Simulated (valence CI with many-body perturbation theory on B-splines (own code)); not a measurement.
## Sg XCIII: calculated level list

Calculated by valence CI with perturbative core correlation (CI+MBPT): four valence electrons over a frozen Dirac-Fock core [Ne], radial functions for each j: 11 s, 11 p, 9 d, 7 f, 5 g, 2 h, 1 i, with the one-electron correlation potential Σ1 (screened to all orders), the two-electron term Σ2, the three-electron term Σ3, Breit, model QED; selected single and double excitations, second order for the rest (own B-spline code, finite nucleus).

The last digits are not significant, and no measured levels were compared; by estimate large intervals hold to a few tenths of a per cent, small ones and those within an open d or f shell to about a per cent.

Levels 46 to 77 of 77, with energies above the lowest level, (3s^2 3p1/2^2) J=0. "Leading %" is the weight of the configuration and term that name the level; weights of strongly mixed levels are sums over their largest components and can fall short. In the jj column 3d3/2^4 stands for four electrons in 3d with j = 3/2.

```csv
No.,Configuration,Term,J,E (Ry),Leading %,g,Second component,Leading jj
46,3s2.3p.3d,1P°,1,384.30,61,1.064,28 % 3s2.3p.3d 3P°,3s^2 3p3/2 3d5/2 (99 %)
47,3s2.3d2,3P,0,384.32,34,,33 % 3s.3p2.3d 3P,3s^2 3d3/2^2 (53 %)
48,3s.3p.3d2,5G°,2,393.20,33,0.696,24 % 3s.3p.3d2 3F°,3s 3p1/2 3d3/2^2 (74 %)
49,3p3.3d,3P°,0,395.72,32,,15 % 3p3.3d 5D°,3p1/2^2 3p3/2 3d3/2 (64 %)
50,3s.3p.3d2,5G°,3,395.89,14,0.971,14 % 3s.3p.3d2 3G°,3s 3p1/2 3d3/2^2 (72 %)
51,3s.3p.3d2,5G°,2,396.13,18,0.851,14 % 3p3.3d 3D°,3p1/2^2 3p3/2 3d3/2 (55 %)
52,3p3.3d,3D°,1,396.73,28,0.999,22 % 3p3.3d 3P°,3p1/2^2 3p3/2 3d3/2 (80 %)
53,3p3.3d,3F°,3,398.11,19,1.022,16 % 3p3.3d 3G°,3p1/2^2 3p3/2 3d3/2 (72 %)
54,3s.3p2.3d,5D,4,398.42,45,1.358,35 % 3s.3p2.3d 5F,3s 3p1/2 3p3/2 3d5/2 (99 %)
55,3s.3p2.3d,3P,2,400.85,34,1.338,17 % 3s.3p2.3d 5P,3s 3p1/2 3p3/2 3d5/2 (96 %)
56,3s.3p2.3d,3G,5,401.01,65,1.238,35 % 3s.3p2.3d 5F,3s 3p1/2 3p3/2 3d5/2 (100 %)
57,3s.3p.3d2,3D°,1,401.08,33,0.795,20 % 3s.3p.3d2 5F°,3s 3p1/2 3d3/2^2 (98 %)
58,3s.3p.3d2,3P°,0,401.36,34,,28 % 3s.3p.3d2 5D°,3s 3p1/2 3d3/2^2 (65 %)
59,3s.3p2.3d,3F,3,401.90,37,1.310,35 % 3s.3p2.3d 5P,3s 3p1/2 3p3/2 3d5/2 (99 %)
60,3s.3p.3d2,3P°,1,402.09,14,1.062,10 % 3s.3p.3d2 5D°,3s 3p1/2 3d3/2^2 (83 %)
61,3s.3p.3d2,3D°,2,402.54,15,1.098,13 % 3s.3p.3d2 5F°,3s 3p1/2 3d3/2^2 (81 %)
62,3s.3p2.3d,3D,3,403.09,58,1.247,15 % 3s.3p2.3d 3F,3s 3p1/2 3p3/2 3d5/2 (95 %)
63,3s.3p2.3d,3P,1,403.51,32,1.159,28 % 3s.3p2.3d 3D,3s 3p1/2 3p3/2 3d5/2 (99 %)
64,3s.3p2.3d,3F,4,403.66,41,1.152,31 % 3s.3p2.3d 1G,3s 3p1/2 3p3/2 3d5/2 (95 %)
65,3s.3p2.3d,1D,2,404.11,34,1.090,16 % 3s.3p2.3d 3P,3s 3p1/2 3p3/2 3d5/2 (97 %)
66,3s.3p2.3d,3D,3,404.66,30,1.152,18 % 3s2.3d2 3F,3s 3p1/2 3p3/2 3d5/2 (81 %)
67,3s.3p2.3d,3F,4,404.88,49,1.143,20 % 3s.3p2.3d 3G,3s 3p1/2 3p3/2 3d5/2 (82 %)
68,3s.3p2.3d,3P,1,405.21,20,1.092,18 % 3s2.3d2 3P,3s 3p1/2 3p3/2 3d5/2 (81 %)
69,3s2.3d2,3P,2,406.54,15,1.162,13 % 3s.3p2.3d 1D,3s 3p1/2 3p3/2 3d5/2 (69 %)
70,3s.3p2.3d,3F,3,406.75,21,1.120,20 % 3s.3p2.3d 1F,3s 3p1/2 3p3/2 3d5/2 (81 %)
71,3s.3p2.3d,3D,1,406.82,29,1.143,22 % 3s.3p2.3d 3S,3s 3p1/2 3p3/2 3d5/2 (92 %)
72,3s.3p2.3d,3P,0,407.09,54,,41 % 3s.3p2.3d 1S,3s 3p1/2 3p3/2 3d5/2 (97 %)
73,3s.3p2.3d,3D,2,408.12,33,1.152,27 % 3s.3p2.3d 3P,3s 3p1/2 3p3/2 3d5/2 (99 %)
74,3s2.3d2,3F,3,410.71,57,1.055,13 % 3s.3p2.3d 3F,3s^2 3d3/2 3d5/2 (57 %)
75,3s2.3d2,1G,4,411.42,60,1.042,18 % 3s2.3d2 3F,3s^2 3d3/2 3d5/2 (78 %)
76,3s2.3d2,3P,2,411.69,33,1.145,16 % 3s2.3d2 1D,3s^2 3d3/2 3d5/2 (65 %)
77,3s2.3d2,3P,1,412.18,73,1.451,10 % 3s.3p2.3d 3P,3s^2 3d3/2 3d5/2 (73 %)
```

Timing: the calculation behind this took 3.4 min (wall time) on one thread of Arm Neoverse V1. The host was shared with other jobs.
